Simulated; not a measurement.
The curium ion Cm2+ inside a hard spherical wall (all orbitals vanish at R), configuration held at [Rn] 5f8 and not refilled when levels cross. Method: scalar-relativistic Kohn-Sham, PBE, spin-unpolarised, spherical densities, finite nucleus; Fermi nuclear charge, rms radius 5.8153 fm; computed with a radial shooting solver on a logarithmic mesh with Libxc functionals. Eigenvalues in eV, with the zero of energy where the potential of the charges vanishes at infinity; a dash marks a level that is unbound or too diffuse for the functional's potential to be trusted. A positive occupied level is held by the wall or, in an anion where self-interaction has pushed it up, behind a barrier. The pressure on the wall is -dE/dV.

| R (bohr) | E (hartree) | kinetic (hartree) | e(5d) | e(6s) | e(6p) | e(5f) | e(7s, empty) | e(6d, empty) | pressure (GPa) |
|---|---|---|---|---|---|---|---|---|---|
| free | -31198.6859 | 37331.791 | -130.09 | -66.381 | -37.173 | -16.860 | -14.968 | -13.162 | 0 |
| 12 | -31198.6859 | 37331.791 | -130.09 | -66.381 | -37.173 | -16.860 | -14.968 | -13.162 | < 0.0001 |
| 10 | -31198.6859 | 37331.791 | -130.09 | -66.381 | -37.173 | -16.860 | -14.966 | -13.161 | < 0.0001 |
| 8 | -31198.6859 | 37331.791 | -130.08 | -66.378 | -37.171 | -16.858 | -14.935 | -13.147 | 0.00185 |
| 7 | -31198.6857 | 37331.792 | -130.07 | -66.368 | -37.162 | -16.846 | -14.821 | -13.098 | 0.0168 |
| 6 | -31198.6846 | 37331.803 | -130.01 | -66.317 | -37.119 | -16.790 | -14.366 | -12.902 | 0.168 |
| 4 | -31198.5941 | 37332.512 | -128.13 | -64.834 | -35.713 | -15.078 | -6.248 | -9.242 | 30.7 |
| 3 | -31197.7049 | 37338.030 | -120.13 | -58.553 | -28.548 | -7.627 | 21.598 | 3.878 | 624 |
| 2.5 | -31195.2520 | 37350.717 | -107.82 | -47.897 | -14.866 | 4.376 | 65.962 | 25.602 | 3300 |
| 1.5 | -31139.0568 | 37575.063 | -7.104 | 102.04 | 178.96 | 120.10 | 522.46 | 276.37 | 205000 |

Time and hardware: 10 timed runs behind this took 0.19 to 0.26 s of wall time each (median 0.23 s), on one thread (processor not recorded).
